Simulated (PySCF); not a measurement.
# Löwdin shares of the frontier orbitals

Species: C3H9NSi.
Atom-mapped SMILES: `[CH3:1]/[CH:2]=[N:3]\[SiH2:4][CH3:5]` (hydrogens: H6, H7, H8 on C1; H9 on C2; H10, H11 on Si4; H12, H13, H14 on C5)

Geometry (GFN2-xTB, Å), atoms numbered from 1 in this order:
```
atom  x, y, z in Å
C1    -2.2777    0.1346   -0.0143
C2    -1.3690    0.4499    1.1281
N3    -0.1870    0.0848    1.2946
Si4    0.9776   -0.8519    0.4490
C5     2.3419    0.3817   -0.0102
H6    -3.2012   -0.3030    0.3616
H7    -1.8013   -0.5492   -0.7103
H8    -2.5361    1.0580   -0.5313
H9    -1.8149    1.0844    1.9001
H10    1.4133   -1.8085    1.4668
H11    0.5773   -1.5824   -0.7686
H12    3.2102   -0.1380   -0.4025
H13    2.0098    1.0892   -0.7644
H14    2.6565    0.9497    0.8593
```

Computed with TDDFT wB97X-D/def2-SVPD, vertical, gas phase, core orbitals frozen in the response in PySCF 2.14.0, density-fitted response routines.

Kohn–Sham orbitals with the atoms that hold most of them (Löwdin shares over 4%, at most four atoms; ? is withheld):

```
orbital  ε (eV)                              atoms
 HOMO-3  -11.83    N3 25%, Si4 17%, C5 15%, C2 12%
 HOMO-2  -11.07  Si4 31%, H11 19%, C5 15%, H10 14%
 HOMO-1  -10.25                                  ?
   HOMO       ?                                  ?
   LUMO    1.38      C2 36%, N3 29%, Si4 9%, C1 7%
 LUMO+1    2.29     Si4 23%, C1 21%, C2 14%, H6 7%
 LUMO+2    2.68   C5 22%, Si4 20%, H11 10%, H12 8%
```

Q: Which atoms hold the HOMO, and with what shares?

A: N3 (bonded to C and Si) 55%; C2 (bonded to C, N and H) 13%; Si4 (bonded to C, N and 2 H) 10%; C1 (bonded to C and 3 H) 7%. By element: nitrogen 55%, carbon 20% or more, silicon 10%.

Q: Which atoms hold the HOMO-1, and with what shares?

A: C5 (bonded to Si and 3 H) 23%; N3 (bonded to C and Si) 22%; Si4 (bonded to C, N and 2 H) 16%; C2 (bonded to C, N and H) 14%. By element: carbon 38% or more, nitrogen 22%, silicon 16%.

Q: What is the HOMO energy, and the HOMO–LUMO gap?

A: ε(HOMO) = -8.59 eV; the gap is 9.97 eV (0.3663 hartree).

Q: How does S1 compare with the orbital gap of 9.97 eV?

A: S1 is at 4.27 eV (f = 0.0008), 5.70 eV below the gap, made of HOMO→LUMO (95%). Without the coupling terms of the response equations the lowest excitation would equal the gap.

Q: One configuration dominates each of S1, S2, S5 and S7. Which, and how do the shares of the two leading atoms of either orbital change from the occupied to the empty one?

A: 
- S1 (4.27 eV, f 0.0008), HOMO→LUMO (95%): N3 55% → 29%, C2 13% → 36%
- S2 (6.66 eV, f 0.0066), HOMO→LUMO+1 (76%): N3 55% → at most 8%, C2 13% → 14%, Si4 10% → 23%, C1 7% → 21%
- S5 (7.60 eV, f 0.559), HOMO-1→LUMO (80%): C5 23% → at most 7%, N3 22% → 29%, C2 14% → 36%
- S7 (8.06 eV, f 0.048), HOMO-2→LUMO (81%): Si4 31% → 9%, H11 19% → at most 7%, C2 at most 15% → 36%, N3 at most 15% → 29%

Löwdin shares depend on the basis, the more so with diffuse functions.

Hardware: one thread of an Intel Xeon at 2.50 GHz, on a shared host. Cost: 60 s wall, 52 s CPU, 0.80 GiB resident at most.

One conformer stands for the species.
